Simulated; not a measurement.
Ce II, configuration [Xe] 4f1 5d2.

Method: scalar-relativistic Kohn-Sham, PBEsol, spin-polarised, spherical densities, finite nucleus; open shells are filled with parallel spins first (spin-orbit coupling, left out, can overturn this in heavy ions); Fermi nuclear charge, rms radius 4.8771 fm; computed with a radial shooting solver on a logarithmic mesh with Libxc functionals.

Energy parts (hartree):
total: -8856.4832
kinetic: 9385.4360
electron-nucleus: -21448.0442
Hartree: 3411.9418
exchange-correlation: -205.8168

Orbitals (lengths in bohr, moments of r in powers of bohr; r(90%) holds 90 % of the orbital's charge):
| orbital | occ. | eigenvalue (hartree) | r(90%) |
|---|---|---|---|
| 1s down | 1 | -1479.229 | 0.0443 |
| 1s up | 1 | -1479.229 | 0.0443 |
| 2s up | 1 | -236.9766 | 0.163 |
| 2s down | 1 | -236.9745 | 0.163 |
| 2p up | 3 | -212.2974 | 0.150 |
| 2p down | 3 | -212.2958 | 0.150 |
| 3s up | 1 | -51.13276 | 0.409 |
| 3s down | 1 | -51.12255 | 0.409 |
| 3p up | 3 | -43.28263 | 0.415 |
| 3p down | 3 | -43.27236 | 0.415 |
| 3d up | 5 | -32.11793 | 0.397 |
| 3d down | 5 | -32.10913 | 0.397 |
| 4s up | 1 | -10.46069 | 0.916 |
| 4s down | 1 | -10.43140 | 0.915 |
| 4p up | 3 | -7.89716 | 0.981 |
| 4p down | 3 | -7.86776 | 0.981 |
| 4d up | 5 | -4.20676 | 1.12 |
| 4d down | 5 | -4.17688 | 1.12 |
| 5s up | 1 | -1.64776 | 2.19 |
| 5s down | 1 | -1.60916 | 2.18 |
| 5p up | 3 | -1.01586 | 2.60 |
| 5p down | 3 | -0.97237 | 2.58 |
| 4f up | 1 | -0.35228 | 1.95 |
| 4f down | 0 | -0.31790 | 1.91 |
| 5d up | 2 | -0.28297 | 4.35 |
| 5d down | 0 | -0.23187 | 4.42 |

The highest occupied level is 5d up at -7.700 eV. The configuration is held as typed, so some empty levels lie below it. Spin moment in Bohr magnetons: 3. For comparison, the ionisation energy in NIST's Atomic Spectra Database is 10.96 eV (semi-empirical). In exact Kohn-Sham theory the highest level is minus the ionisation energy, but local and semilocal functionals leave it too shallow, through self-interaction and a potential that decays too fast; potentials with the right tail come closer. The density falls to 0.001 e/bohr^3 at r = 4.35 bohr. The electron density at the nucleus is 3.971e+05 e/bohr^3 (large components only).

The calculation behind this took 0.2 s of wall time on one thread (processor not recorded).
